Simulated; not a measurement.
Reactions of C₂H₅BClF (`BC(C)(F)Cl`).

Isolated molecules relaxed with PBE0-D4/def2-TZVP; ΔE leaves out vibrations. CBS: MP2 limit from def2 TZ/QZ plus the TZ coupled-cluster correction, frozen cores. This one scheme is used for every species. Functionals use def2-TZVPP. def2 core potentials past Kr. For As, Nb outer-core shells are correlated without core-valence functions, which leaves a few kJ/mol of doubt a bond. Scalar relativity is left out up to krypton. One conformer a species, not always the lowest. Close contacts that the SMILES don't draw, and that count in the energies: Cl···B 2.08 Å in `BC(C)(F)Cl`; Cl···B 2.15 Å in `BC(F)Cl`; Cl···B 2.10 Å in `BC(F)(Cl)[SiH2]N`; H···Al 1.92 Å in `B[S][Al]([F])[F]`.

```
                                                                              reaction  CCSD(T)/CBS(def2) (kJ/mol)
`BC(C)(F)Cl` + `[CH3][Nb](=[NH])([NH2])[F]` → `C[N]=[Nb]([CH3])([NH2])[F]` + `BC(F)Cl`                          38
                                           `BC(C)(F)Cl` + `CBC` → `BB(C)C` + `CC(F)Cl`                          25
                                       `BC(C)(F)Cl` + `[AsH3]` → `B[AsH2]` + `CC(F)Cl`                           ?
                                   `BC(C)(F)Cl` + `N[SiH3]` → `BC(F)(Cl)[SiH2]N` + CH₄                           ?
                    `BC(C)(F)Cl` + `[F][Al]([F])[SH]` → `B[S][Al]([F])[F]` + `CC(F)Cl`                         -86
                                                `BC(C)(F)Cl` + BH₃ → `BC(B)(C)F` + HCl                         -37
            `BC(C)(F)Cl` + `C[CH2][Al]([OH])[SH]` → `C[CH2][Al]([SH])[O]C` + `BC(F)Cl`                          87
                                   `BC(C)(F)Cl` + `N=C(O)Cl` → `BOC(=N)Cl` + `CC(F)Cl`                         -90
                                              `BC(C)(F)Cl` + HCl → `CC(F)(Cl)Cl` + BH₃                           ?
                      `BC(C)(F)Cl` + `[OH][AlH][CH2]S` → `B[O][AlH][CH2]S` + `CC(F)Cl`                        -127
```

(1) Fill in the missing values. (Estimate.)

Largest T1 diagnostic: 0.020, for `[CH3][Nb](=[NH])([NH2])[F]`.

## Answers

(1) Computed: `BC(C)(F)Cl` + `[AsH3]` → `B[AsH2]` + `CC(F)Cl`: -13.0 kJ/mol; `BC(C)(F)Cl` + `N[SiH3]` → `BC(F)(Cl)[SiH2]N` + CH₄: -24.2 kJ/mol; `BC(C)(F)Cl` + HCl → `CC(F)(Cl)Cl` + BH₃: +84.2 kJ/mol.

Wall-clock times of runs on species here (2 to 15 atoms): PBE0-D4/def2-TZVPP single point (24 runs), 0.2 to 20 s each on 2 to 4 threads, plus one NVIDIA H100 GPU for 4 of the runs; PBE0-D4/def2-TZVP relaxation (24 runs), 0.65 s to 4.8 min each on 2 to 4 threads, plus one NVIDIA H100 GPU for 4 of the runs; CCSD(T)/def2-TZVPP single point (24 runs), 0.25 s to 6.6 min each on 2 to 4 threads, plus one NVIDIA H100 GPU for 4 of the runs; PBE0-D4/def2-TZVP vibrational analysis (20 runs), 1.5 s to 3.9 min each on 2 to 4 threads, plus one NVIDIA H100 GPU for 2 of the runs. They ran on various AMD EPYC, Arm Neoverse and Intel Xeon processors (where recorded). Some hosts and some GPUs were shared, so the times are rough. The program was a development build.
